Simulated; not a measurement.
Values are calculated unless marked as measured or tabulated.
All-electron atom: Fr3+ in [Xe] 4f14 5d9 6s2 6p5 (not the ground configuration). Level of theory: scalar-relativistic Kohn-Sham, PW91, spin-unpolarised, spherical densities, finite nucleus; Fermi nuclear charge, rms radius 5.6951 fm (a radial shooting solver on a logarithmic mesh with Libxc functionals).

Local quantities along the radius. ELF = 1/(1 + alpha^2) is the electron localisation function; alpha = (tau - tau_W)/tau_unif compares the Pauli kinetic energy density with that of the uniform gas; 4 pi r^2 rho is in e/bohr. tau is taken from the large components.

r (bohr)	ELF	alpha	4 pi r^2 rho
0.001623	0.999	0.02712	31.39
0.001889	0.999	0.02973	37.88
0.002182	0.999	0.03285	44.95
0.00254	0.999	0.03706	53.36
0.002934	0.998	0.04222	62.18
0.003415	0.998	0.04939	72.23
0.003944	0.997	0.05850	82.19
0.004592	0.995	0.07168	92.75
0.005303	0.992	0.08916	102.3
0.006173	0.987	0.1157	111.2
0.00713	0.977	0.1527	117.8
0.0083	0.957	0.2115	122.3
0.009585	0.919	0.2968	123.6
0.01116	0.841	0.4351	122.0
0.01289	0.716	0.6299	118.3
0.01488	0.557	0.8920	113.6
0.01733	0.412	1.196	109.8
0.02001	0.341	1.389	109.5
0.0233	0.350	1.363	114.7
0.0269	0.432	1.146	125.3
0.03132	0.566	0.8752	140.9
0.03617	0.679	0.6877	155.9
0.04211	0.739	0.5945	166.4
0.04863	0.729	0.6095	167.2
0.05661	0.637	0.7542	157.8
0.06538	0.486	1.028	144.0
0.07612	0.363	1.324	133.3
0.0879	0.369	1.308	134.0
0.1023	0.502	0.9959	145.8
0.1182	0.648	0.7369	157.6
0.1376	0.710	0.6390	157.2
0.1589	0.646	0.7410	139.6
0.185	0.441	1.127	112.5
0.2136	0.299	1.531	95.64
0.2487	0.377	1.286	96.58
0.2872	0.584	0.8438	107.2
0.3317	0.706	0.6458	110.8
0.3862	0.697	0.6597	96.85
0.446	0.568	0.8720	72.76
0.5192	0.374	1.294	49.86
0.5996	0.327	1.434	37.91
0.698	0.480	1.042	33.01
0.8061	0.630	0.7672	29.43
0.9385	0.624	0.7764	23.48
1.084	0.493	1.013	17.03
1.262	0.360	1.333	11.74
1.457	0.369	1.308	8.782
1.696	0.527	0.9470	6.872
1.959	0.682	0.6824	5.245
2.281	0.733	0.6041	3.439
2.634	0.668	0.7047	1.920
3.066	0.471	1.060	0.8275
3.541	0.220	1.885	0.2970
4.123	0.055	4.131	0.07804
4.761	0.008	10.81	0.01585
5.543	0.001	39.45	0.001941
6.401	0.000	175.9	0.0001770

On this mesh the ELF has minima near r = 0.020, 0.076, 0.21, 0.60, 1.3 bohr, which separate the shells, and maxima near 0.042 (0.74), 0.14 (0.71), 0.33 (0.71), 0.81 (0.63), 2.3 (0.73).

The calculation behind this took 0.2 s of wall time on one thread (processor not recorded).
